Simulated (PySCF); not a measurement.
Isomers of C6H12N2OSi, mass 156.072 u with the commonest isotopes. The calculation used PBE0/pcSseg-1 in PySCF (dipole) on a GFN2-xTB geometry, gas phase. One conformer each, none proved a minimum here; rigid rotors.

Question: Order these by rotational constant A, smallest first.
A. `Cc1nnc([Si](C)(C)C)o1`
B. `[CH3:1][C@:2]([CH2:3][C:4]#[N:5])([CH2:6][CH:7]=[O:8])[SiH2:9][NH2:10]` with C1–C2–C3–C4 -64°, C1–C2–C6–C7 -74°, C2–C6–C7–O8 -25°, C1–C2–Si9–N10 162°, C2–Si9–N10–H 156° and -74°
C. `[CH2:1]=[C:2]1[SiH2:3][N:4]([CH3:5])[CH2:6][C@H:7]1[C:8]([NH2:9])=[O:10]` with C6–C7–C8–N9 43°, C7–C8–N9–H 1° and 177°, C1–C2–Si3–N4 -178°, C2–Si3–N4–C5 169°, Si3–N4–C6–C7 -33°, N4–C6–C7–C8 -86°

Answer: C (1680 MHz), B (1730 MHz), A (2116 MHz).

Question: Order these by out-of-plane moment Σ m c² = (Ia + Ib − Ic)/2, smallest first.
A. `[CH3:1][C@:2]([CH2:3][C:4]#[N:5])([CH2:6][CH:7]=[O:8])[SiH2:9][NH2:10]` with C1–C2–C3–C4 -64°, C1–C2–C6–C7 -74°, C2–C6–C7–O8 -25°, C1–C2–Si9–N10 162°, C2–Si9–N10–H 156° and -74°
B. `Cc1nnc([Si](C)(C)C)o1`
C. `[CH2:1]=[C:2]1[SiH2:3][N:4]([CH3:5])[CH2:6][C@H:7]1[C:8]([NH2:9])=[O:10]` with C6–C7–C8–N9 43°, C7–C8–N9–H 1° and 177°, C1–C2–Si3–N4 -178°, C2–Si3–N4–C5 169°, Si3–N4–C6–C7 -33°, N4–C6–C7–C8 -86°

Answer: C (71.51 u·Å²), B (85.31 u·Å²), A (99.17 u·Å²).

Question: Order these by dipole moment, largest first.
A. `o1c(nnc1C)[Si](C)(C)C`
B. `[CH3:1][C@:2]([CH2:3][C:4]#[N:5])([CH2:6][CH:7]=[O:8])[SiH2:9][NH2:10]` with C1–C2–C3–C4 -64°, C1–C2–C6–C7 -74°, C2–C6–C7–O8 -25°, C1–C2–Si9–N10 162°, C2–Si9–N10–H 156° and -74°
C. `[CH2:1]=[C:2]1[SiH2:3][N:4]([CH3:5])[CH2:6][C@H:7]1[C:8]([NH2:9])=[O:10]` with C6–C7–C8–N9 43°, C7–C8–N9–H 1° and 177°, C1–C2–Si3–N4 -178°, C2–Si3–N4–C5 169°, Si3–N4–C6–C7 -33°, N4–C6–C7–C8 -86°

Answer: C (3.97 D), A (3.49 D), B (2.90 D).

```tsv
SMILES	point group	Ia (u·Å²)	Ib (u·Å²)	Ic (u·Å²)	κ	μa (D)	μb (D)	μc (D)
C=C1[SiH2]N(C)C[C@H]1C(N)=O	C1	300.88	502.83	660.69	-0.47	3.90	0.39	0.64
Cc1nnc([Si](C)(C)C)o1	C1	238.82	748.54	816.74	-0.92	0.80	3.40	0.02
C[C@](CC#N)(CC=O)[SiH2]N	C1	292.07	612.41	706.14	-0.78	2.80	0.08	0.75
```

Cost: 3 timed runs behind this (PBE0/pcSseg-1 NMR shielding; inputs of 22 atoms) took 1.8 to 2.5 min of wall time each, on one thread of Arm Neoverse N1 (where recorded). Some hosts were shared, so the times are rough.
